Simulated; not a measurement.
# Molecular dynamics of BrH5Sn

Input:

```yaml
crystal:
  periodic: [false, false, false]
  atoms:
    - { symbol: Sn, position_ang: [-0.184995, -1.0e-05, -0.136928] }
    - { symbol: H, position_ang: [-0.036443, 8.2e-05, 1.879613] }
    - { symbol: H, position_ang: [1.559336, -5.7e-05, -0.024873] }
    - { symbol: H, position_ang: [-0.687032, 1.495071, -0.815456] }
    - { symbol: H, position_ang: [-0.687072, -1.495045, -0.815534] }
    - { symbol: Br, position_ang: [-2.744931, -8.1e-05, 1.389532] }
    - { symbol: H, position_ang: [-0.970563, 4.0e-05, 1.931744] }
basis:
  gaussian: { orbitals: def2-SVP }
hamiltonian:
  xc: pbe
md:
  timestep: 0.5
  n_steps: 200
  ensemble: nve
  temperature: 100.0
  initial_velocities: maxwell_boltzmann
  seed: 11647
```

Command:

```bash
$ dft run input.yaml --threads 1 --pin off --max-ram 2048MiB --backend cpu --events-out ev --progress --plain --runs-dir out
```

It starts at the highest image of a converged band. Of that band: A vibrational analysis at the climbing image gives 2 clearly imaginary modes (883i, 59i cm⁻¹): a point of higher order, so a lower path passes nearby.

Output, in part (one step line in 7, the closing report, with atoms numbered from 0):

```
md step     0: t =     0.00 fs  T =   100.0 K  F+E_penalty+E_count = -75937.55224895 eV  E_kin = 0.064630 eV  conserved = -75937.48761895 eV  (24 SCF iters)
md step     7: t =     3.50 fs  T =    76.5 K  F+E_penalty+E_count = -75937.53701273 eV  E_kin = 0.049471 eV  conserved = -75937.48754193 eV  (21 SCF iters)
md step    14: t =     7.00 fs  T =    64.2 K  F+E_penalty+E_count = -75937.52902014 eV  E_kin = 0.041473 eV  conserved = -75937.48754665 eV  (28 SCF iters)
md step    21: t =    10.50 fs  T =    64.7 K  F+E_penalty+E_count = -75937.52938420 eV  E_kin = 0.041809 eV  conserved = -75937.48757507 eV  (26 SCF iters)
md step    28: t =    14.00 fs  T =    68.9 K  F+E_penalty+E_count = -75937.53197379 eV  E_kin = 0.044503 eV  conserved = -75937.48747063 eV  (26 SCF iters)
md step    35: t =    17.50 fs  T =   165.1 K  F+E_penalty+E_count = -75937.59423362 eV  E_kin = 0.106733 eV  conserved = -75937.48750105 eV  (26 SCF iters)
md step    42: t =    21.00 fs  T =   351.4 K  F+E_penalty+E_count = -75937.71456199 eV  E_kin = 0.227086 eV  conserved = -75937.48747629 eV  (26 SCF iters)
md step    49: t =    24.50 fs  T =   672.9 K  F+E_penalty+E_count = -75937.92240697 eV  E_kin = 0.434890 eV  conserved = -75937.48751729 eV  (27 SCF iters)
md step    56: t =    28.00 fs  T =  1095.1 K  F+E_penalty+E_count = -75938.19546289 eV  E_kin = 0.707778 eV  conserved = -75937.48768495 eV  (26 SCF iters)
md step    63: t =    31.50 fs  T =  1451.6 K  F+E_penalty+E_count = -75938.42577000 eV  E_kin = 0.938153 eV  conserved = -75937.48761702 eV  (26 SCF iters)
md step    70: t =    35.00 fs  T =  1757.6 K  F+E_penalty+E_count = -75938.62358952 eV  E_kin = 1.135945 eV  conserved = -75937.48764493 eV  (26 SCF iters)
md step    77: t =    38.50 fs  T =  2002.2 K  F+E_penalty+E_count = -75938.78166666 eV  E_kin = 1.294020 eV  conserved = -75937.48764684 eV  (24 SCF iters)
md step    84: t =    42.00 fs  T =  2201.2 K  F+E_penalty+E_count = -75938.91031166 eV  E_kin = 1.422664 eV  conserved = -75937.48764729 eV  (26 SCF iters)
md step    91: t =    45.50 fs  T =  2361.5 K  F+E_penalty+E_count = -75939.01394293 eV  E_kin = 1.526210 eV  conserved = -75937.48773298 eV  (26 SCF iters)
md step    98: t =    49.00 fs  T =  2415.7 K  F+E_penalty+E_count = -75939.04888793 eV  E_kin = 1.561235 eV  conserved = -75937.48765283 eV  (26 SCF iters)
md step   105: t =    52.50 fs  T =  2413.0 K  F+E_penalty+E_count = -75939.04718920 eV  E_kin = 1.559542 eV  conserved = -75937.48764688 eV  (27 SCF iters)
md step   112: t =    56.00 fs  T =  2367.5 K  F+E_penalty+E_count = -75939.01772052 eV  E_kin = 1.530131 eV  conserved = -75937.48758935 eV  (26 SCF iters)
md step   119: t =    59.50 fs  T =  2325.6 K  F+E_penalty+E_count = -75938.99053982 eV  E_kin = 1.503004 eV  conserved = -75937.48753555 eV  (27 SCF iters)
md step   126: t =    63.00 fs  T =  2326.9 K  F+E_penalty+E_count = -75938.99145349 eV  E_kin = 1.503871 eV  conserved = -75937.48758228 eV  (26 SCF iters)
md step   133: t =    66.50 fs  T =  2334.5 K  F+E_penalty+E_count = -75938.99631990 eV  E_kin = 1.508772 eV  conserved = -75937.48754827 eV  (24 SCF iters)
md step   140: t =    70.00 fs  T =  2363.1 K  F+E_penalty+E_count = -75939.01494356 eV  E_kin = 1.527302 eV  conserved = -75937.48764204 eV  (26 SCF iters)
md step   147: t =    73.50 fs  T =  2347.3 K  F+E_penalty+E_count = -75939.00470495 eV  E_kin = 1.517052 eV  conserved = -75937.48765278 eV  (25 SCF iters)
md step   154: t =    77.00 fs  T =  2287.3 K  F+E_penalty+E_count = -75938.96594314 eV  E_kin = 1.478312 eV  conserved = -75937.48763136 eV  (26 SCF iters)
md step   161: t =    80.50 fs  T =  2218.2 K  F+E_penalty+E_count = -75938.92131767 eV  E_kin = 1.433613 eV  conserved = -75937.48770496 eV  (26 SCF iters)
md step   168: t =    84.00 fs  T =  2086.8 K  F+E_penalty+E_count = -75938.83636463 eV  E_kin = 1.348702 eV  conserved = -75937.48766217 eV  (26 SCF iters)
md step   175: t =    87.50 fs  T =  1929.1 K  F+E_penalty+E_count = -75938.73438182 eV  E_kin = 1.246760 eV  conserved = -75937.48762186 eV  (25 SCF iters)
md step   182: t =    91.00 fs  T =  1781.8 K  F+E_penalty+E_count = -75938.63920483 eV  E_kin = 1.151604 eV  conserved = -75937.48760126 eV  (25 SCF iters)
md step   189: t =    94.50 fs  T =  1670.7 K  F+E_penalty+E_count = -75938.56724237 eV  E_kin = 1.079762 eV  conserved = -75937.48748070 eV  (26 SCF iters)
md step   196: t =    98.00 fs  T =  1694.3 K  F+E_penalty+E_count = -75938.58255717 eV  E_kin = 1.095049 eV  conserved = -75937.48750844 eV  (25 SCF iters)
md step   200: t =   100.00 fs  T =  1764.1 K  F+E_penalty+E_count = -75938.62771517 eV  E_kin = 1.140143 eV  conserved = -75937.48757194 eV  (24 SCF iters)
Total energy: -75938.62776602 eV, -2790.6930973505 hartree
Atom 0 at    -0.453655     0.013601    -0.068616 Å, force     2.037161    -0.508975    -3.069906 eV/Å
Atom 1 at     3.521803    -1.138648     8.268065 Å, force     0.062178    -0.005075     0.020505 eV/Å
Atom 2 at     1.057980     0.508903     0.544401 Å, force     0.009251     0.129724     0.311805 eV/Å
Atom 3 at    -1.088262     0.853533    -1.452589 Å, force     0.458923     0.358241     0.042287 eV/Å
Atom 4 at    -0.451920    -1.573093    -0.792761 Å, force     0.344020    -0.037270     0.316046 eV/Å
Atom 5 at    -2.429792     0.010329     1.131142 Å, force    -2.849293     0.058276     2.399793 eV/Å
Atom 6 at     2.797094    -1.078784     8.025986 Å, force    -0.062240     0.005079    -0.020530 eV/Å
Dipole moment:     0.322514     0.055137    -0.004308 e Å
```

All steps were run. The conserved energy stayed within 0.025 meV per atom of its start (net change 0.0067 meV per atom), so the integration is sound. The kinetic energy rose, since the run started high on the potential surface and went downhill. It ends in pieces (BrH3Sn + H2), so much of that is their flight and rotation, not heat. A run of 0.1 ps of so small a system gives no equilibrium averages. The orbitals stay closed-shell, which can raise the energy where a bond breaks towards radicals; this wasn't checked here.

Between its relaxed ends the band would form Sn1–Br6, H2–H7 and break Sn1–H2, Br6–H7. These pairs go: Sn1–Br6 2.98 → 2.31 Å, H2–H7 0.94 → 0.77 Å, Sn1–H2 2.02 → 9.31 Å, Br6–H7 1.86 → 8.72 Å. In the last frame they stand as after the step (other bonds may differ from the relaxed reactants and products). It ends as BrH3Sn + H2. Pairs count as bonded within 1.25 times the sum of covalent radii (0.12 Å more for H–H).

Last frame:

```xyz
7
Properties=species:S:1:pos:R:3
Sn -0.454 0.014 -0.069
H 3.522 -1.139 8.268
H 1.058 0.509 0.544
H -1.088 0.854 -1.453
H -0.452 -1.573 -0.793
Br -2.430 0.010 1.131
H 2.797 -1.079 8.026
```

Time of the run: 7.3 min on 1 thread of Arm Neoverse V2, on a shared host, peak memory 0.12 GiB.
